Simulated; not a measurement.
Results of a calculation; reference values are marked as such.
The mercury ion Hg5+, configuration [Kr] 4d10 4f14 5s1 5p6 5d8 (not the ground configuration).

Level of theory: scalar-relativistic Kohn-Sham, LDA (Slater exchange, Perdew-Wang correlation), spin-polarised, spherical densities, finite nucleus; open shells are filled with parallel spins first (spin-orbit coupling, left out, can overturn this in heavy ions); Fermi nuclear charge, rms radius 5.4648 fm (a radial shooting solver on a logarithmic mesh with Libxc functionals).

Energy parts (eV):
total: -533247.03
kinetic: 598067.60
electron-nucleus: -1322921.53
Hartree: 201320.19
exchange-correlation: -9713.29

Orbitals (lengths in bohr, moments of r in powers of bohr; r(90%) holds 90 % of the orbital's charge):
| orbital | occ. | eigenvalue (eV) | r(90%) |
|---|---|---|---|
| 1s up | 1 | -83145.05 | 0.0304 |
| 1s down | 1 | -83144.79 | 0.0304 |
| 2s up | 1 | -14799.95 | 0.109 |
| 2s down | 1 | -14799.60 | 0.109 |
| 2p up | 3 | -12782.86 | 0.103 |
| 2p down | 3 | -12782.55 | 0.103 |
| 3s up | 1 | -3568.254 | 0.265 |
| 3s down | 1 | -3567.998 | 0.265 |
| 3p up | 3 | -2985.171 | 0.273 |
| 3p down | 3 | -2984.908 | 0.272 |
| 3d up | 5 | -2369.245 | 0.256 |
| 3d down | 5 | -2368.940 | 0.256 |
| 4s up | 1 | -841.4876 | 0.573 |
| 4s down | 1 | -841.0202 | 0.573 |
| 4p up | 3 | -650.1282 | 0.617 |
| 4p down | 3 | -649.6254 | 0.617 |
| 4d up | 5 | -422.6210 | 0.669 |
| 4d down | 5 | -422.0218 | 0.668 |
| 5s up | 1 | -190.2814 | 1.27 |
| 5s down | 0 | -188.0251 | 1.27 |
| 4f up | 7 | -170.0944 | 0.768 |
| 4f down | 7 | -169.3389 | 0.765 |
| 5p up | 3 | -137.1468 | 1.45 |
| 5p down | 3 | -134.8332 | 1.46 |
| 5d up | 5 | -75.7488 | 1.89 |
| 5d down | 3 | -73.6862 | 1.91 |

The highest occupied level is 5d down at -73.686 eV. The configuration is held as typed, so some empty levels lie below it. Spin moment in Bohr magnetons: 3.

The run behind this took 0.27 s of wall time on one thread (processor not recorded).
